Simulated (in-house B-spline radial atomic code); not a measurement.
Settings and results of a run for Hs II (Hs+) (with a hole in an inner shell). Method: Dirac-Kohn-Sham LDA VWN5, spherical fractional occupations, Fermi nucleus of rms radius 5.96664 fm. Calculated with a radial B-spline atomic code at the basis-set limit.

Command:
```bash
python run_scf.py task.json out
```
Settings (nuclear radius in fm, mass in u):
```
Z                108
configuration    1s2 2s2 2p6 3s2 3p6 3d10 4s2 4p6 4d10 4f14 5s1 5p6 5d10 5f14 6s2 6p6 6d6 7s2
hamiltonian      dirac
method           lda,vwn
spin_polarised   False
nucleus          fermi
rms_radius       5.96664
atomic_mass      269.13365
speed_of_light   137.035999084
```

Output (hartree, bohr):
```
 radial grid: 80 intervals, B-splines of order 8, outer radius 60 bohr

 iter        energy (Eh)    residual
    1      -42811.021818    3.20e+00
    2      -42816.317177    3.42e-01
    3      -42816.993294    1.26e-01
    4      -42817.041568    4.95e-02
    5      -42817.045337    1.04e-02
    6      -42817.045928    2.05e-03
    7      -42817.045993    3.20e-04
    8      -42817.045997    1.97e-04
    9      -42817.045998    1.08e-05
   10      -42817.045998    2.41e-07

 total energy                    -42817.04600
 kinetic                           58740.5336
 electron-nucleus                -116319.4066
 Hartree                           15392.4557
 exchange-correlation               -630.6287

 first-order corrections (not in the total)
   Gaunt                            76.8109
   retardation                      -7.8668
   frequency dependence             -2.1439
   self-energy                      71.4554
   Uehling                         -23.7155
   Wichmann-Kroll                    1.4649
   recoil                            0.0440

 orbital      occ     eigenvalue          <r>       <r^2>       <1/r>     <1/r^3>     <1/r^2>       r_max    small
 1s1/2      2.000     -6371.7606    0.0105281  0.00016033     169.672           -     91784.6    0.005818  1.87e-01
 2s1/2      2.000     -1272.6152    0.0432146  0.00229149     44.8635           -     17366.1     0.03717  4.58e-02
 2p1/2      2.000     -1238.1350     0.033877  0.00149842     45.2664           -     6162.44     0.02482  4.64e-02
 2p3/2      4.000      -913.8841    0.0465515  0.00264743      27.518     64323.1     1048.33     0.03612  3.59e-02
 3s1/2      2.000      -337.9125     0.113941   0.0150451     15.8762           -     4231.12      0.1064  1.60e-02
 3p1/2      2.000      -321.1727     0.105648   0.0131996     15.8839           -        1588     0.09712  1.61e-02
 3p3/2      4.000      -243.4438     0.128244   0.0191731     11.1541     17166.7     274.825      0.1191  1.30e-02
 3d3/2      4.000      -217.0257     0.109497   0.0140864     11.0595     3104.66     155.705     0.09029  1.29e-02
 3d5/2      6.000      -203.1239     0.115768   0.0156179     10.3005     2132.77     130.571     0.09579  1.22e-02
 4s1/2      2.000       -94.9293     0.244755   0.0678713      6.7827           -     1224.18      0.2356  6.19e-03
 4p1/2      2.000       -86.8420     0.240462   0.0660914     6.70006           -     457.893        0.23  6.11e-03
 4p3/2      4.000       -65.0118     0.282305   0.0905853     5.08404     4940.39     80.9498      0.2707  4.91e-03
 4d3/2      4.000       -52.3212     0.274111   0.0865537     4.91838     868.451     44.6318      0.2567  4.69e-03
 4d5/2      6.000       -48.6576     0.285494   0.0936527     4.64796     576.026     37.5603      0.2674  4.43e-03
 4f5/2      6.000       -31.9487     0.265289   0.0813581     4.42972      154.75     23.5511      0.2197  4.08e-03
 4f7/2      8.000       -30.8872     0.270618   0.0845032     4.32886     141.141     22.3624      0.2242  3.98e-03
 5s1/2      1.000       -24.1346     0.486598    0.265121     3.13554           -     363.458      0.4712  2.31e-03
 5p1/2      2.000       -20.5893     0.495982    0.276687     3.03246           -     131.828      0.4766  2.20e-03
 5p3/2      4.000       -14.4449     0.579515    0.377127     2.40356      1383.9     23.5485      0.5542  1.72e-03
 5d3/2      4.000        -9.2483     0.617601    0.432603     2.19871     217.257     11.9659      0.5759  1.49e-03
 5d5/2      6.000        -8.3533     0.643681    0.469718     2.08651     141.003     10.0357      0.5986  1.39e-03
 5f5/2      6.000        -2.3193     0.772985    0.699351     1.68967     26.5268     4.81383      0.6565  9.57e-04
 5f7/2      8.000        -2.1438     0.791926    0.734762     1.64576      23.694     4.52332      0.6696  9.18e-04
 6s1/2      2.000        -4.3751      1.01502     1.14863     1.36851           -     84.5816      0.9475  6.46e-04
 6p1/2      2.000        -3.1586       1.0934     1.33919     1.25517           -     27.5817       1.001  5.56e-04
 6p3/2      4.000        -1.9724      1.33195     1.99073    0.982657       248.6     4.55468       1.198  3.78e-04
 6d3/2      2.400        -0.6280      1.80727     3.77554    0.715137     22.4479     1.48484       1.478  2.01e-04
 6d5/2      3.600        -0.5399      1.93903      4.3592    0.663314     13.4282     1.18209       1.568  1.73e-04
 7s1/2      2.000        -0.6025      2.55274     7.30754    0.499685           -     11.1334       2.239  9.93e-05
```

Time taken, with all properties: 1.4 s on 1 thread of Intel(R) Xeon(R) 6975P-C (shared host).

For the Dirac Hamiltonian the kinetic term is c α·p + (β - 1)c².
